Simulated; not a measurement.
Reactions of CH5BFNS, SMILES `CSB(N)F`.

Calculated with an electronic-structure code (gas phase, PBE0-D4/def2-TZVP geometries, no zero-point term in ΔE). CBS: MP2 limit from def2 TZ/QZ plus the TZ coupled-cluster correction, frozen cores. This one scheme is used for every species. Double bonds are as drawn, so ΔE can hold a change between cis and trans. DFT in def2-TZVPP. For Br, Ga, Ti outer-core shells are correlated without core-valence functions, which leaves a few kJ/mol of doubt a bond. Scalar relativity is left out up to krypton. One conformer a species, not always the lowest.

```
                                                                   reaction  HF/CBS(def2) (eV)  PBE-D4 (eV)  CCSD/CBS(def2) (eV)  CCSD(T)/CBS(def2) (eV)
`CSB(N)F` + `[F][Ti]([F])([Cl])[Br]` → `NB(F)Br` + `C[S][Ti]([F])([F])[Cl]`               0.47         0.32                 0.33                    0.30
                        `CSB(N)F` + `C=CC(=C)Cl` → `CSB(F)Cl` + `C=CC(=C)N`               0.13         0.03                 0.14                    0.13
                                `CSB(N)F` + `OB(F)F` → `NB(F)F` + `CSB(O)F`              -0.06        -0.07                -0.06                   -0.06
                  `CSB(N)F` + `C=C([SiH3])CF` → `CSB(F)[SiH3]` + `C=C(N)CF`               1.83         1.40                 1.70                    1.66
             `CSB(N)F` + `[OH][GaH][OH]` → `[CH3][Ga]([OH])[OH]` + `NB(F)S`              -0.45        -0.48                -0.55                   -0.55
                    `CSB(N)F` + `C[SiH2]C(N)F` → `C[SiH2]B(N)F` + `CSC(N)F`               1.00         0.87                 0.96                    0.95
                           `CSB(N)F` + `C[SiH2]O` → `C[SiH2]OB(N)F` + CH₃SH              -0.97        -0.59                -0.76                   -0.71
                                    `CSB(N)F` + `OBCl` → `CSB(O)F` + `NBCl`              -0.15        -0.14                -0.15                   -0.15
                `CSB(N)F` + `C#C/C=C\[SiH3]` → `NB(F)/C=C/[SiH3]` + `C#CSC`               0.60         0.64                 0.64                    0.64
                                        `CSB(N)F` + HBr → `NB(F)Br` + CH₃SH              -0.25        -0.13                -0.19                   -0.17
```

Largest T1 diagnostic: 0.025, for `C[S][Ti]([F])([F])[Cl]`.

Wall times of runs on species here (2 to 13 atoms): PBE-D4/def2-TZVPP single point (28 runs), 0.4 to 4.2 s each on 2 to 4 threads, plus one NVIDIA H100 GPU for 2 of the runs; PBE0-D4/def2-TZVPP single point (28 runs), 0.35 to 5.5 s each on 2 to 4 threads, plus one NVIDIA H100 GPU for 2 of the runs; CCSD(T)/def2-TZVPP single point (28 runs), 0.89 s to 6.6 min each on 2 to 4 threads, plus one NVIDIA H100 GPU for 3 of the runs; PBE0-D4/def2-TZVP vibrational analysis (18 runs), 3.5 s to 3.5 min each on 2 to 4 threads, plus one NVIDIA H100 GPU for one of the runs. They ran on various AMD EPYC, Arm Neoverse and Intel Xeon processors (where recorded). Some hosts and some GPUs were shared, and the program was a development build.
